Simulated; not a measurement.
Reaction (ligand exchange at a B–N bond): `BN=CC` + `C=C(O)[SiH3]` → `BOC(=C)[SiH3]` + `CC=N`

Gas-phase electronic energies from the program, PBE0-D4/def2-TZVP geometries. CCSD(T)/CBS adds triple-zeta CCSD(T) − MP2 to the extrapolated MP2 energy (def2 sets, frozen cores). Functionals use def2-TZVPP. B3LYP here is the variant with VWN-RPA as its local correlation; programs differ in this. One conformer a species, not always the lowest.

| level | ΔE (kJ/mol) |
| --- | --- |
| PBE-D4 | 0.5 |
| r2SCAN-D4 | -6.1 |
| B3LYP-D4 | -11.7 |
| PBE | 2.7 |
| PBE0 | -6.8 |
| SCS-MP2/def2-TZVPP | -28.0 |
| CCSD(T)/def2-TZVPP | -26.4 |
| CCSD/CBS(def2) | -25.5 |

Q: What does CCSD(T)/CBS give? (Best estimate.)

A: Computed: -23.9 kJ/mol. The listed levels differ from it by 24.4, 17.8, 12.2, 26.6, 17.1, -4.1, -2.5, -1.6 kJ/mol.

Largest T1 diagnostic among the species: 0.015.

From PBE to PBE0 (25 % exact exchange), in def2-TZVPP and without D4, ΔE moves by −9.5 kJ/mol. In def2-TZVPP, CCSD(T) changes the Hartree–Fock value by +9.1 kJ/mol (the triples alone add +1.5 kJ/mol) and MP2 changes it by +11.3 kJ/mol.

CCSD(T)/CBS has its own doubt, a few kJ/mol and more with outer-core shells, so smaller differences from it don't rank the levels.

Wall times of runs on species here (8 to 12 atoms): PBE-D4/def2-TZVPP single point (4 runs), 1.1 to 2.5 s each on 2 to 4 threads; PBE0-D4/def2-TZVP vibrational analysis (3 runs), 29 s to 2.1 min each on 2 threads. They ran on AMD EPYC 7B13 or Arm Neoverse V2 (where recorded). Some hosts were shared, so the times are rough. The program was a development build.
